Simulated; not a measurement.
Species: Bk2+. Configuration: [Hg] 5f9 6p5 6f1 (not the ground configuration). Calculated with a radial shooting solver on a logarithmic mesh with Libxc functionals: Dirac Kohn-Sham, exchange-only LDA, spin-unpolarised, spherical densities, point nucleus; open shells fill j = l - 1/2 first.

Unscreened Slater integrals over Kohn-Sham orbitals (cm^-1). Large and small components are both included. Empty in this configuration: 7s1/2.

integral          value
F0(6f5/2,6f5/2)   32877
F2(6f5/2,6f5/2)   17969
F4(6f5/2,6f5/2)   11976
F0(6f5/2,5f7/2)   42246
F2(6f5/2,5f7/2)  4594.1
F4(6f5/2,5f7/2)  1586.6
G2(6f5/2,5f7/2)  1230.9
G4(6f5/2,5f7/2)  928.66
G6(6f5/2,5f7/2)  715.47
F0(6f5/2,5f5/2)   42293
F2(6f5/2,5f5/2)  4422.2
F4(6f5/2,5f5/2)  1519.3
G0(6f5/2,5f5/2)  1176.7
G2(6f5/2,5f5/2)  1212.9
G4(6f5/2,5f5/2)  910.42
F0(6f5/2,6p3/2)   41623
F2(6f5/2,6p3/2)  6845.3
G2(6f5/2,6p3/2)  1001.9
G4(6f5/2,6p3/2)  796.34
F0(6f5/2,7s1/2)   39852
G3(6f5/2,7s1/2)  8665.5
F0(5f7/2,5f7/2)  164370
F2(5f7/2,5f7/2)   80502
F4(5f7/2,5f7/2)   52157
F6(5f7/2,5f7/2)   38145
F0(5f7/2,5f5/2)  166820
F2(5f7/2,5f5/2)   81783
F4(5f7/2,5f5/2)   53027
G2(5f7/2,5f5/2)   81666
G4(5f7/2,5f5/2)   52966
G6(5f7/2,5f5/2)   38756
F0(5f7/2,6p3/2)  129910
F2(5f7/2,6p3/2)   56820
G2(5f7/2,6p3/2)   37478
G4(5f7/2,6p3/2)   27551
F0(5f7/2,7s1/2)   77582
G3(5f7/2,7s1/2)  5582.5
F0(5f5/2,5f5/2)  169370
F2(5f5/2,5f5/2)   83189
F4(5f5/2,5f5/2)   53998
F0(5f5/2,6p3/2)  130990
F2(5f5/2,6p3/2)   56337
G2(5f5/2,6p3/2)   35940
G4(5f5/2,6p3/2)   26606
F0(5f5/2,7s1/2)   77834
G3(5f5/2,7s1/2)  5255.2
F0(6p3/2,6p3/2)  115030
F2(6p3/2,6p3/2)   62987
F0(6p3/2,7s1/2)   74316
G1(6p3/2,7s1/2)   10330
F0(7s1/2,7s1/2)   62009

Run time: the run behind this took 0.34 s of wall time on one thread (processor not recorded).
